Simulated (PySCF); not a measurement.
# A survey of 29Si NMR shifts

Theory: structure optimised with GFN2-xTB, shieldings: GIAO PBE0/pcSseg-1, in PySCF 2.14 (fast rotation and ring inversion assumed for equivalent nuclei, non-relativistic, in vacuum, one computed conformer).

Shieldings were converted by a linear fit to measured shifts: 29Si: δ = 279.94 − 0.822σ (rms 8.9 ppm, 72 shifts, 25.8 ppm with the 6 outliers that the fit left out vs TMS, solution or neat liquid). Occasional misses reach two or three times the rms, and more in compound classes unlike the fitted ones.

**Question.** Give the 29Si shifts of `CC(=O)[C@H]1C[Si@H](P)C1`, `F/C=C1\C[C@H](C(F)(F)F)[SiH2]1`, `ClC[SiH2]C1(Cl)C=C1`.

**Answer.** 
| compound | environment | δ (ppm) |
| --- | --- | --- |
| CC(=O)[C@H]1C[Si@H](P)C1 | silicon bonded to 2 C, P, H, in a 4-membered ring | -7.9 |
| F/C=C1\C[C@H](C(F)(F)F)[SiH2]1 | silicon bonded to 2 C, 2 H, in a 4-membered ring | -38.5 |
| ClC[SiH2]C1(Cl)C=C1 | silicon bonded to 2 C, 2 H | -30.7 |

**Question.** Match the shifts -4.0, -15.6, -38.2, -93.0 ppm to `c1coc([C@@H]2CO[SiH2]S2)c1`, `C=C(C)[SiH2]SC(=C=O)C=O`, `C=C[Si@@H]1C[C@@]1(F)C(F)(F)F`, `F[C@@H]1C=CC[Si@H]1C(F)(F)F`.

**Answer.** -4.0: c1coc([C@@H]2CO[SiH2]S2)c1 (silicon bonded to O, S, 2 H, in a 5-membered ring); -15.6: F[C@@H]1C=CC[Si@H]1C(F)(F)F (silicon bonded to 3 C, H, in a 5-membered ring); -38.2: C=C(C)[SiH2]SC(=C=O)C=O (silicon bonded to C, S, 2 H); -93.0: C=C[Si@@H]1C[C@@]1(F)C(F)(F)F (silicon bonded to 3 C, H, in a 3-membered ring).

Run times: 7 timed runs behind this (PBE0/pcSseg-1 NMR shielding; inputs of 13 to 19 atoms) needed 43 to 94 s of wall time each (median 70 s), on one thread of Arm Neoverse N1 or Arm Neoverse V1. The hosts were shared with other jobs, which can slow a run.
